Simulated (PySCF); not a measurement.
Where the electron goes

Species: C₃H₁₀N₂O₂Si₃.
Z-matrix (Å and degrees, PBE0-D3(BJ)/def2-SVP geometry), rows numbered from 1:
```
Si
O   1  1.6589
Si  2  1.6325  1  168.78
O   3  1.6606  2  110.53  1    -0.86
Si  4  1.6395  3  150.12  2     3.34
N   5  1.7745  4  109.40  3   -24.00
C   6  1.3837  5  127.24  4   -54.54
C   7  1.3721  6  106.09  5  -179.77
N   8  1.3687  7  110.40  6     0.01
C   9  1.3057  8  105.37  7    -0.09
H   1  1.4904  2  109.57  3    97.92
H   1  1.4930  2  107.92  3  -143.53
H   1  1.4888  2  109.90  3   -24.25
H   3  1.4861  2  109.76  1   117.87
H   3  1.4862  2  109.65  1  -118.97
H   5  1.4854  4  112.74  3    91.98
H   5  1.4836  4  108.22  3  -143.10
H   7  1.0881  6  122.17  5     0.05
H   8  1.0895  7  127.76  6  -179.81
H  10  1.0909  6  121.65  5    -0.51
```

Method: TDDFT wB97X-D/def2-SVPD, vertical, gas phase, core orbitals frozen in the response in PySCF.

Frontier orbitals with the atoms that hold most of them (Löwdin shares over 4%, at most four atoms; ? is withheld):

```csv
orbital,ε (eV),atoms
HOMO-3,-10.51,"O2 24%, Si3 15%, H15 12%, H14 10%"
HOMO-2,-10.19,"N9 30%, N6 26%, C8 11%, C10 8%"
HOMO-1,-9.86,"N9 67%, C8 10%, C10 9%, N6 5%"
HOMO,-8.75,?
LUMO,1.50,?
LUMO+1,1.60,"Si3 24%, Si1 17%, Si5 12%, O2 6%"
LUMO+2,2.05,"Si5 21%, Si1 12%, H16 8%, H17 7%"
```

Task: Give the leading atoms of the HOMO.

Result: C7 (bonded to C, N and H) 30%; C8 (bonded to C, N and H) 24%; C10 (bonded to 2 N and H) 20%; N6 (bonded to 2 C and Si) 10%. By element: carbon 73%, nitrogen 10% or more.

Task: Which atoms hold the LUMO, and with what shares?

Result: Si5 (bonded to N, O and 2 H) 17%; C10 (bonded to 2 N and H) 10%; N6 (bonded to 2 C and Si) 9%; C7 (bonded to C, N and H) 9%. By element: carbon 18% or more, silicon 17% or more, nitrogen 9% or more.

Task: How does S1 compare with the orbital gap of 10.24 eV?

Result: S1 is at 6.26 eV (f = 0.098), 3.98 eV below the gap, made of HOMO→LUMO (77%), HOMO→LUMO+3 (11%). 

Next come S2 at 6.45 eV (f 0.0013), HOMO-1→LUMO (57%), HOMO-1→LUMO+3 (26%); S3 at 6.69 eV (f 0.011), HOMO→LUMO+1 (61%), HOMO→LUMO+4 (9%); S4 at 6.90 eV (f 0.016), HOMO→LUMO+3 (22%), HOMO→LUMO+7 (22%), HOMO→LUMO+2 (13%); S5 at 6.99 eV (f 0.013), HOMO→LUMO+2 (53%), HOMO-2→LUMO (11%), HOMO→LUMO+1 (11%).

Löwdin shares depend on the basis, the more so with diffuse functions.

One conformer stands for the species.

Time and hardware: the TDDFT wB97X-D/def2-SVPD run behind this (20 atoms in its input) took 7.4 min (wall time) on one thread (processor not recorded).
